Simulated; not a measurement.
A set of 12 reactions (isomerisation), with CCSD(T)/CBS values in kJ/mol:

| reaction | ΔE |
| --- | --- |
| `C=C=CN=C` → `C/C=C\C#N` | -177.3 |
| `C=C=C([SiH3])BF` → `FC1=C[SiH2]BC1` | 114.2 |
| `C=CC(=C)O` → `C=C/C=C\O` | 8.7 |
| `BOC(F)Cl` → `COB(F)Cl` | -340.2 |
| `[BH3-]C#[O+]` → `B1CO1` | 0.5 |
| `O=C1CCCO1` → `C#COC(C)O` | 260.8 |
| `B[SiH](Cl)Br` → `Cl[SiH2]BBr` | -0.3 |
| `NC[SiH2]S[SiH3]` → `C[SiH](S)N[SiH3]` | -149.5 |
| `CN1CSC1O` → `CC(O)C(N)=S` | -111.0 |
| `BOC[SiH2]Cl` → `COB([SiH3])Cl` | 2.6 |
| `C/C=C\BCl` → `C[C@@H]1B[C@H]1Cl` | 233.6 |
| `CC[C@@H]1CCC[C@H]1C` → `C[C@H]1CC[C@@H](C)CC1` | -21.1 |

Calculated with an electronic-structure code (gas phase, PBE0-D4/def2-TZVP geometries, no zero-point term in ΔE). CCSD(T)/CBS adds triple-zeta CCSD(T) − MP2 to the extrapolated MP2 energy (def2 sets, frozen cores). This one scheme is used for every species. Double bonds are as drawn, so ΔE can hold a change between cis and trans. DFT in def2-TZVPP. B3LYP here is the variant with VWN-RPA as its local correlation; programs differ in this. For Br outer-core shells are correlated without core-valence functions, which leaves a few kJ/mol of doubt a bond. Scalar relativity is left out up to krypton. One conformer a species, not always the lowest. Close contacts that the SMILES don't draw, and that count in the energies: Br···B 2.50 Å in `B[SiH](Cl)Br`.

(1) Give the mean, mean absolute and largest difference (level minus CCSD(T)/CBS, kJ/mol) for: PBE-D4, r2SCAN-D4, PBE0-D4, B3LYP-D4, ωB97M-V, B2PLYP, PBE, r2SCAN, SCS-MP2/def2-TZVPP, CCSD(T)/def2-TZVPP, HF/def2-QZVPP, MP2/def2-QZVPP, HF/CBS(def2), MP2/CBS(def2). (An estimate is asked.)

The largest T1 diagnostic in the set is 0.018, for `[BH3-]C#[O+]` (customary mark 0.02).

CCSD(T)/CBS is a level of theory with its own doubt, and the functionals carry their triple-zeta basis error, so these figures describe this set and don't rank the functionals.

## Answers

(1) The calculation gave: 
| level | mean | mean absolute | largest |
| --- | --- | --- | --- |
| PBE-D4 | 5.9 | 13.2 | 24.5 |
| r2SCAN-D4 | 3.3 | 7.6 | 18.7 |
| PBE0-D4 | 2.9 | 10.6 | 25.9 |
| B3LYP-D4 | 4.0 | 6.5 | 16.7 |
| ωB97M-V | 2.3 | 4.0 | -8.7 |
| B2PLYP | 2.0 | 4.3 | 16.0 |
| PBE | 6.0 | 13.0 | 25.2 |
| r2SCAN | 3.3 | 7.6 | 18.4 |
| SCS-MP2/def2-TZVPP | 0.2 | 4.8 | -18.1 |
| CCSD(T)/def2-TZVPP | 1.0 | 2.8 | 8.2 |
| HF/def2-QZVPP | 1.1 | 10.5 | 23.6 |
| MP2/def2-QZVPP | -1.7 | 4.6 | -18.0 |
| HF/CBS(def2) | 1.1 | 10.5 | 23.7 |
| MP2/CBS(def2) | -2.1 | 4.9 | -16.9 |

Wall times of runs on species here (6 to 24 atoms): PBE-D4/def2-TZVPP single point (24 runs), 0.5 to 10 s each on 2 to 4 threads, plus one NVIDIA H100 GPU for 6 of the runs; r2SCAN-D4/def2-TZVPP single point (24 runs), 1.1 to 9 s each on 2 to 4 threads, plus one NVIDIA H100 GPU for 6 of the runs; PBE0-D4/def2-TZVP relaxation (24 runs), 3.9 to 82 s each on 2 to 4 threads, plus one NVIDIA H100 GPU for 8 of the runs; PBE0-D4/def2-TZVP vibrational analysis (10 runs), 12 s to 6.3 min each on 2 to 4 threads. They ran on various AMD EPYC, Arm Neoverse and Intel Xeon processors (where recorded). Some hosts and some GPUs were shared, and the program was a development build.
